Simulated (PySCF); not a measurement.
In(Cl)(OH)2(OH2) (ClH4InO3), SMILES O.[OH][In]([OH])[Cl] (of its parts, which are bonded in the computed structure), neutral, multiplicity 1.

Geometry optimised at PBE0-D3(BJ)/def2-SVP. The geometry has at least one imaginary mode, so it is a saddle point at that level. The structure was generated by enumeration; whether it is a known compound was not checked. The def2 effective core potentials stand for the cores of In; spin–orbit coupling is left out. The values are those of a single conformer.

All values below come from PBE0-D3(BJ)/def2-SVP (PySCF 2.14.0).

Frequencies are harmonic and unscaled.

Q: Give all harmonic wavenumbers and intensities. (An estimate is asked for; the answer gives what the named calculation found.)

A: 
| mode | ν (cm⁻¹) | IR (km/mol) | moving atoms (share of kinetic energy) |
|---|---|---|---|
| 1 | 80i | 1.7 | O 67 %, H 22 %, In 9 % |
| 2 | 74 | 2.2 | O 51 %, Cl 26 %, In 15 % |
| 3 | 101 | 13.1 | O 43 %, Cl 31 %, In 15 %, H 11 % |
| 4 | 119 | 33.1 | O 75 %, H 12 %, In 11 % |
| 5 | 161 | 82.3 | O 73 %, In 20 % |
| 6 | 182 | 3.3 | H 86 %, O 12 % |
| 7 | 198 | 104.1 | H 93 % |
| 8 | 310 | 27.2 | O 72 %, H 13 %, In 9 % |
| 9 | 366 | 45.2 | Cl 74 %, In 19 % |
| 10 | 413 | 73.9 | H 91 %, O 9 % |
| 11 | 589 | 44.7 | O 89 %, In 9 % |
| 12 | 611 | 101.6 | O 82 %, In 15 % |
| 13 | 640 | 422.4 | H 85 %, O 14 % |
| 14 | 687 | 9.6 | H 88 %, O 11 % |
| 15 | 782 | 38.9 | H 93 % |
| 16 | 807 | 148.6 | H 92 % |
| 17 | 1606 | 72.0 | H 93 % |
| 18 | 3724 | 54.4 | H 96 % |
| 19 | 3819 | 170.2 | H 93 % |
| 20 | 3914 | 109.6 | H 94 % |
| 21 | 3914 | 10.9 | H 94 % |
